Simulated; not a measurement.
`BrB1CC1Br` + H₂ → `BrC1BC1` + HBr at 600 K and 1 bar (hydrogenolysis of a B–Br bond).

Program: an electronic-structure code. Geometries: PBE0-D4/def2-TZVP. ΔE: electronic, gas phase. CBS: MP2 limit from def2 TZ/QZ plus the TZ coupled-cluster correction, frozen cores. This one scheme is used for every species. For Br outer-core shells are correlated without core-valence functions, which leaves a few kJ/mol of doubt a bond. Scalar relativity is left out up to krypton.

```
    species  CCSD(T)/CBS energy (Eh)  H − E (kJ/mol)  S (J/(mol·K))
`BrB1CC1Br`              -5249.32516           175.4          423.5
         H₂                 -1.17544            43.9          150.8
  `BrC1BC1`              -2676.55786           187.7          373.9
        HBr              -2573.91920            33.5          219.1
```

H − E and S are ideal-gas, rigid-rotor, harmonic terms from PBE0-D4/def2-TZVP, for one conformer and one mirror image of each species. For small species the MP2-based limit differs from directly extrapolated CCSD(T) by up to some mEh (0.8 for H₂); such offsets cancel only in part. 1 Eh = 2625.50 kJ/mol, R = 8.31446 J/(mol·K).

By hand: ΔE, ΔH, ΔS and ΔG.

ΔE = (-2676.55786) + (-2573.91920) − (-5249.32516) − (-1.17544) = 0.02354 Eh = 61.8 kJ/mol. Δ(H − E) = 187.7 + 33.5 − 175.4 − 43.9 = 1.9, so ΔH = 63.7 kJ/mol. ΔS = 373.9 + 219.1 − 423.5 − 150.8 = 18.7 J/(mol·K). ΔG = 63.7 − 600 × (18.7)/1000 = 52.5 kJ/mol.

By hand: the equilibrium constant, and the temperature at which ΔG would vanish if ΔH and ΔS stayed fixed.

log₁₀ K = −ΔG/(RT ln 10) = -4.6. ΔG = 0 at ΔH/ΔS = 3406 K, far beyond where these terms or the molecules hold.

ΔH outweighs TΔS. A doubt of 5 kJ/mol in ΔE shifts log₁₀ K by 0.4 here. Other conformers and mirror images would add mixing entropy, several J/(mol·K) or more a flexible species. Modes under 60 cm⁻¹, often nearly free rotors, make the harmonic entropy too high. These are equilibria of isolated gas molecules and say nothing of rates. Largest T1 diagnostic: 0.010 (customary marks: 0.02 for closed shells, 0.045 for open ones).

Wall-clock times of runs on species here (2 to 8 atoms): PBE0-D4/def2-TZVP relaxation (4 runs), 0.15 to 47 s each; PBE0-D4/def2-TZVP vibrational analysis (4 runs), 0.15 s to 2.2 min each. They ran on 2 to 4 threads of AMD EPYC 7R13 or Arm Neoverse V2 (where recorded). Some hosts were shared with other jobs. The program was a development build.
